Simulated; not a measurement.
Reaction (formal exchange of groups at the Se–P bond): `P[SeH]` + `C=CCN` → `C=CC(N)[SeH]` + PH₃

Isolated molecules relaxed with PBE0-D4/def2-TZVP; ΔE leaves out vibrations. CCSD(T)/CBS adds triple-zeta CCSD(T) − MP2 to the extrapolated MP2 energy (def2 sets, frozen cores). This one scheme is used for every species. Functionals use def2-TZVPP. B3LYP here is the variant with VWN-RPA as its local correlation; programs differ in this. For Se outer-core shells are correlated without core-valence functions, which leaves a few kJ/mol of doubt a bond. Scalar relativity is left out up to krypton. Each species was taken in one conformer, which may not be the lowest.

| level | ΔE (kJ/mol) | difference from CCSD(T)/CBS |
| --- | --- | --- |
| r2SCAN-D4 | 44.5 | 1.9 |
| B3LYP-D4 | 44.3 | 1.7 |
| ωB97X-V | 44.3 | 1.7 |
| ωB97M-V | 44.5 | 1.9 |
| B2PLYP | 45.4 | 2.8 |
| PBE | 48.3 | 5.7 |
| PBE0 | 51.0 | 8.4 |
| B3LYP | 51.4 | 8.8 |
| HF/def2-TZVPP | 57.3 | 14.7 |
| MP2/def2-TZVPP | 34.5 | -8.1 |
| SCS-MP2/def2-TZVPP | 37.6 | -5.0 |
| CCSD(T)/def2-TZVPP | 36.9 | -5.7 |
| HF/def2-QZVPP | 58.5 | 15.9 |
| HF/CBS(def2) | 58.7 | 16.1 |
| MP2/CBS(def2) | 40.2 | -2.4 |
| CCSD/CBS(def2) | 45.8 | 3.2 |
| CCSD(T)/CBS | 42.6 | 0 |

Largest T1 diagnostic among the species: 0.013.

The D4 term adds −7.1 kJ/mol with B3LYP and −4.0 kJ/mol with PBE0; it sums over pairs of atoms, weighted by their polarisabilities, and B3LYP, whose exchange is more repulsive, gets the larger term. In def2-TZVPP, CCSD(T) changes the Hartree–Fock value by −20.4 kJ/mol (the triples alone add −3.2 kJ/mol) and MP2 changes it by −22.8 kJ/mol.

CCSD(T)/CBS has its own doubt, a few kJ/mol and more with outer-core shells, so smaller differences from it don't rank the levels.

Wall-clock times of runs on species here (4 to 12 atoms): PBE0-D4/def2-TZVPP single point (4 runs), 0.65 to 1.9 s each on 2 to 4 threads; wB97X-V/def2-TZVPP single point (4 runs), 2 to 5.5 s each on 2 to 4 threads; PBE0-D4/def2-TZVP relaxation (4 runs), 2.5 to 19 s each on 2 to 4 threads; PBE0-D4/def2-TZVP vibrational analysis (3 runs), 8.5 to 86 s each on 2 threads. They ran on AMD EPYC 9B45 or Intel Xeon Platinum 8259CL (where recorded). Some hosts were shared, so the times are rough. The program was a development build.
